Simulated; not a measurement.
The numbers below are computed, except where a source is named.
Polarisability of the lawrencium ion Lr3+, [Rn] 5f14, at imaginary frequency. Level of theory: scalar-relativistic Kohn-Sham, exchange-only LDA, spin-polarised, spherical densities, finite nucleus; Fermi nuclear charge, rms radius 5.95 fm (estimated from 0.836 A^(1/3) + 0.57 fm) (a radial shooting solver on a logarithmic mesh with Libxc functionals). Response by self-consistent Sternheimer equations with the Hartree and adiabatic exchange-only LDA kernel, the relativistic mass of each level held fixed and spin-orbit coupling left out.

w (hartree),alpha1(iw) (bohr^3),alpha2(iw) (bohr^5)
0.00266,6.071,11.93
0.0143,6.070,11.93
0.0360,6.064,11.92
0.0697,6.044,11.91
0.118,5.995,11.86
0.186,5.892,11.76
0.280,5.696,11.55
0.413,5.363,11.15
0.605,4.856,10.46
0.892,4.143,9.311
1.35,3.226,7.597
2.12,2.197,5.360
3.59,1.235,3.005
6.94,0.5092,1.181
17.5,0.1178,0.2476

Static values: alpha1 = 6.071 bohr^3 (0.8996 angstrom^3; uncoupled 13.49), alpha2 = 11.93 bohr^5, alpha3 = 92.65 bohr^7. C6 = 41.65, C8 = 458.3, triple-dipole C9 = 172.1 atomic units. One-pole (London) frequency 4 C6 / (3 alpha1^2) = 1.507 hartree, against 1.326 for minus the highest occupied eigenvalue.

The run behind this took 2.2 s of wall time on one thread (processor not recorded).
